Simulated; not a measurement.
Values are calculated unless marked as measured or tabulated.
Coulomb parameter of the 5f shell of the mendelevium ion Md+ in the model configuration [Rn] 5f12 7s1 7p1, as a second difference U = [E(n + 1) + E(n - 1) - 2 E(n)] / (1)^2 with all orbitals relaxed. "Bare": the charge of the atom changes with n. "Screened": the 7p shell takes up the change at fixed total charge, which measures U(5f,5f) + U(7p,7p) - 2 U(5f,7p). Level of theory: scalar-relativistic Kohn-Sham, PBE, spin-unpolarised, spherical densities, finite nucleus; Fermi nuclear charge, rms radius 5.89 fm (estimated from 0.836 A^(1/3) + 0.57 fm) (a radial shooting solver on a logarithmic mesh with Libxc functionals).

[
 {"case": "start", "configuration": "[Rn] 5f12 7s1 7p1", "E - E(n) (eV)": "0.000"},
 {"case": "bare +1", "configuration": "[Rn] 5f13 7s1 7p1", "E - E(n) (eV)": "-13.685"},
 {"case": "bare -1", "configuration": "[Rn] 5f11 7s1 7p1", "E - E(n) (eV)": "27.694"},
 {"case": "screened +1", "configuration": "[Rn] 5f13 7s1", "E - E(n) (eV)": "-10.335"},
 {"case": "screened -1", "configuration": "[Rn] 5f11 7s1 7p2", "E - E(n) (eV)": "16.953"}
]

U(bare) = 14.009 eV, U(screened by 7p) = 6.618 eV, against the Slater integral F0(5f,5f) = 23.903 eV with frozen orbitals.

Time and hardware: 5 timed runs behind this took 0.14 to 0.16 s of wall time each (median 0.15 s), on one thread (processor not recorded).
